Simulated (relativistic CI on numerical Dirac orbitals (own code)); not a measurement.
## What each ingredient does to the levels of Ts103+

Base calculation: Dirac-Coulomb-Breit CI, separate exchange-only KLI orbitals for each configuration, model QED, unscaled Slater integrals.

Configuration list (outside the closed core [Ne]): 3s2.3p2, 3s2.3p.3d, 3s.3p3, 3s2.3d2, 3p4, 3s.3p2.3d, 3p2.3d2, 3s.3p.3d2, 3p3.3d, 3s2.3d.4s, 3s2.3p.4s, 3s2.3d.4p, 3s2.3p.4p, 3s.3p.3d.4s, 3s2.3p.4d, 3s2.3p.4f, 3p3.4s, 3s.3p.3d.4p, 3s.3p2.4s, 3p3.4p, 3s2.4s2, 3p2.3d.4s, 3s.3p2.4p, 3s2.3p.5s, 3s2.4s.4p, 3p2.3d.4p, 3s.3p2.4d, 3s2.3p.5p, 3s.3p2.4f, 3s2.3p.5d, 3s2.4p2, 3s2.3p.5f, 3s2.3p.5g, 3s.3p.4s2, 3s2.3p.6s, 3s.3p.4s.4p. Levels of other configurations are missing.

Variants: (1) P86 correlation estimate; (2) Breit term removed; (3) only the first 3 configurations. Shifts of the energy above 3s2.3p2 3P_0, in eV, for the lowest level and the first level of each name with at least 55 % of one term (blank where a level changes its place among those of its configuration and J or its character, or is not in the variant):

| Level | Base | Δ(1) | Δ(2) | Δ(3) |
| --- | --- | --- | --- | --- |
| 3s2.3p2 3P_0 | 0.00 | 0.00 | 0.00 | 0.00 |
| 3s2.3p2 3P_1 | 3870.07 | 0.00 | +39.12 | -0.71 |
| 3s2.3p2 1D_2 | 3882.62 | 0.00 | +41.50 | +0.04 |
| 3s2.3p.3d 3F°_2 | 4259.79 | +0.13 | +45.58 | -1.87 |
| 3s2.3p2 3P_2 | 7775.46 | 0.00 | +77.04 | +4.86 |
| 3s2.3p2 1S_0 | 7812.42 | 0.00 | +74.12 | +6.94 |
| 3s.3p3 3D°_3 | 8084.68 | +0.06 | +57.31 | -1.18 |
| 3s.3p3 3P°_0 | 8100.28 | +0.07 | +52.37 | +1.47 |
| 3s2.3p.3d 3P°_0 | 8227.95 | +0.12 | +74.47 | +1.01 |
| 3s.3p2.3d 5D_0 | 8428.03 | +0.19 | +50.80 |  |
| 3s2.3p.3d 3F°_4 | 8827.19 | +0.14 | +94.50 | +2.02 |
| 3s2.3p.3d 3D°_3 | 8879.24 | +0.14 | +93.45 | +3.14 |
| 3s2.3p.3d 1P°_1 | 8901.61 | +0.14 | +89.65 | +2.58 |
| 3s.3p2.3d 3G_5 | 9131.47 | +0.20 | +75.50 |  |

At this charge energies of transitions that change n are usually good to better than 1 %, and those within a shell (Δn = 0) to a few per cent.

Ionisation energy from the two ground configurations alone: base 21947.6 eV; Breit term removed 22016.2 eV.

LS names give the leading component of a level, which can be under half, so a name can repeat, a term be missing and a line seem to break the LS rules.

Cost: 4 timed runs behind this took 0.1 to 3.9 s of wall time each, on one thread (processor not recorded).
